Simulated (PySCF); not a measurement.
1-fluorocyclopentene (C5H7F), SMILES C1(CCCC=1)F. Heavy atoms are numbered as in [F:1][C:2]1=[CH:3][CH2:4][CH2:5][CH2:6]1. Hydrogens are named by the atom that carries them.

Geometry optimised at ωB97X-D3(BJ)/def2-SVP. The values are those of a single conformer.

Level of theory: ωB97X/def2-TZVP run with PySCF.

ESP charges are fitted to the potential on shells at 1.4 to 2.0 van der Waals radii. Atomic charges (e), one atom of each kind:

| atom | IAO | meta-Löwdin | Mulliken | ESP fit |
|---|---|---|---|---|
| F1 | -0.28 | (withheld) | -0.20 | -0.22 |
| C2 | 0.30 | (withheld) | 0.21 | 0.29 |
| C3 (CH) | -0.23 | -0.20 | -0.25 | -0.37 |
| C4 (CH2) | -0.25 | -0.19 | -0.13 | 0.02 |
| C5 (CH2) | -0.24 | -0.19 | -0.23 | -0.19 |
| C6 (CH2) | -0.28 | (withheld) | -0.19 | -0.09 |
| H on C3 | 0.15 | 0.12 | 0.14 | 0.17 |
| H on C4 | 0.13 | 0.10 | 0.10 | 0.05 |
| H on C5 | 0.13 | (withheld) | 0.11 | 0.07 |
| H on C6 | 0.14 | (withheld) | 0.12 | 0.07 |

**Question.** Some entries are withheld; supply them. (The exact figures need the calculation; the answer reports its results.)

**Answer.** 
- F1, meta-Löwdin: -0.27
- C2, meta-Löwdin: 0.29
- C6 (CH2), meta-Löwdin: -0.22
- H on C5, meta-Löwdin: 0.11
- H on C6, meta-Löwdin: 0.11

Computed Mayer and Wiberg (Löwdin basis) orders of the bonds:
| bond | Mayer | Wiberg |
|---|---|---|
| F1–C2 | 1.05 | 1.74 |
| C2–C3 | 1.86 | 1.93 |
| C3–C4 | 0.96 | 1.19 |
| C4–C5 | 0.98 | 1.16 |
| C2–C6 | 0.99 | 1.16 |
| C5–C6 | 0.97 | 1.17 |
